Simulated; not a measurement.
A set of 12 reactions (ligand exchange), with CCSD(T)/CBS values in kJ/mol:

| reaction | ΔE |
| --- | --- |
| `CSC(=N)BO` + `CC(=N)S` → `CC(=N)SBO` + `CSC=N` | -53.2 |
| `[GaH2][GeH3]` + `[OH][AlH2]` → `[AlH2][O][GaH2]` + GeH₄ | -46.4 |
| `O[SiH2]B(F)Br` + `OCO` → `OCO[SiH2]O` + `FBBr` | -132.7 |
| `ClB(Cl)[SiH2][GeH3]` + `N=C=O` → `O=C=NB(Cl)Cl` + `[SiH3][GeH3]` | -100.6 |
| `[SiH3]S[SiH2]S[SiH3]` + `O[SiH](F)F` → `F[SiH](F)O[SiH3]` + `[SiH3]S[SiH2]S` | -33.1 |
| `F[B]([SiH3])[AlH][AsH2]` + `N[SiH3]` → `[SiH3]N[AsH2]` + `F[B]([AlH2])[SiH3]` | 100.9 |
| `[NH2][Hf]([OH])([F])[Cl]` + HBr → `[NH2][Hf]([F])([Cl])[Br]` + H₂O | -32.9 |
| `B[NH][AlH][Cl]` + `N=C(O)[SiH3]` → `B/N=C(/O)[SiH3]` + `[NH2][AlH][Cl]` | 14.1 |
| `N[SiH2][SnH3]` + `OCF` → `FC[O][SnH3]` + `N[SiH3]` | -2.3 |
| `[OH][Al]([OH])[SeH]` + H–F → `[OH][Al]([OH])[F]` + H₂Se | -63.0 |
| `CCBNC` + CH₃SH → `CCBSC` + CH₃NH₂ | 50.2 |
| `F[SiH2][SiH2]F` + `OC(O)F` → `OC(F)O[SiH2]F` + `F[SiH3]` | -131.1 |

Isolated molecules relaxed with PBE0-D4/def2-TZVP; ΔE leaves out vibrations. CCSD(T)/CBS is the MP2 limit (def2-TZVPP, def2-QZVPP) plus CCSD(T) − MP2 in def2-TZVPP, frozen cores. This one scheme is used for every species. DFT in def2-TZVPP. B3LYP here is the variant with VWN-RPA as its local correlation; programs differ in this. Elements past krypton have def2 core potentials. For As, Br, Ga, Ge, Hf, Se, Sn outer-core shells are correlated without core-valence functions, which leaves a few kJ/mol of doubt a bond. Scalar relativity is left out up to krypton. Each species was taken in one conformer, which may not be the lowest. Close contacts that the SMILES don't draw, and that count in the energies: H···Al 1.99 Å in `B[NH][AlH][Cl]`.

Problem. Give the mean, mean absolute and largest difference (level minus CCSD(T)/CBS, kJ/mol) for: PBE-D4, r2SCAN-D4, PBE0-D4, B3LYP-D4, ωB97X-V, ωB97M-V, r2SCAN, MP2/def2-TZVPP, CCSD(T)/def2-TZVPP, HF/def2-QZVPP, MP2/def2-QZVPP, SCS-MP2/def2-QZVPP, HF/CBS(def2), CCSD/CBS(def2). (Estimate.)

Solution. The program gave:
| level | mean | mean absolute | largest |
| --- | --- | --- | --- |
| PBE-D4 | 7.8 | 10.3 | 25.7 |
| r2SCAN-D4 | 0.1 | 3.8 | -6.3 |
| PBE0-D4 | 5.9 | 7.7 | 18.3 |
| B3LYP-D4 | -2.3 | 4.8 | -17.0 |
| ωB97X-V | -1.3 | 3.9 | 9.3 |
| ωB97M-V | -1.2 | 3.2 | -7.7 |
| r2SCAN | -0.1 | 3.8 | -6.3 |
| MP2/def2-TZVPP | -4.1 | 4.5 | -10.3 |
| CCSD(T)/def2-TZVPP | -1.6 | 2.6 | -5.5 |
| HF/def2-QZVPP | -14.4 | 16.1 | -33.6 |
| MP2/def2-QZVPP | -3.6 | 4.2 | -9.8 |
| SCS-MP2/def2-QZVPP | -6.1 | 6.7 | -11.6 |
| HF/CBS(def2) | -14.6 | 16.3 | -34.0 |
| CCSD/CBS(def2) | -1.2 | 1.9 | -5.4 |

The largest T1 diagnostic in the set is 0.018, for `N=C=O` (customary mark 0.02).

CCSD(T)/CBS is a level of theory with its own doubt, and the functionals carry their triple-zeta basis error, so these figures describe this set and don't rank the functionals.

Wall-clock times of runs on species here (2 to 15 atoms): PBE-D4/def2-TZVPP single point (47 runs), 0.2 to 4 s each on 2 to 4 threads, plus one NVIDIA H100 GPU for 2 of the runs; B3LYP-D4/def2-TZVPP single point (47 runs), 0.25 to 8.5 s each on 2 to 4 threads, plus one NVIDIA H100 GPU for 2 of the runs; wB97X-V/def2-TZVPP single point (47 runs), 0.4 to 14 s each on 2 to 4 threads, plus one NVIDIA H100 GPU for 2 of the runs; CCSD(T)/def2-QZVPP single point (13 runs), 0.75 to 49 s each on 2 to 4 threads, plus one NVIDIA H100 GPU for 3 of the runs; PBE0-D4/def2-TZVP relaxation (47 runs), 0.76 s to 2.6 min each on 2 to 4 threads, plus one NVIDIA H100 GPU for 2 of the runs; PBE0-D4/def2-TZVP vibrational analysis (37 runs), 0.8 s to 5.1 min each on 2 to 4 threads. They ran on various AMD EPYC, Arm Neoverse and Intel Xeon processors (where recorded). Some hosts and some GPUs were shared, so the times are rough. The program was a development build.
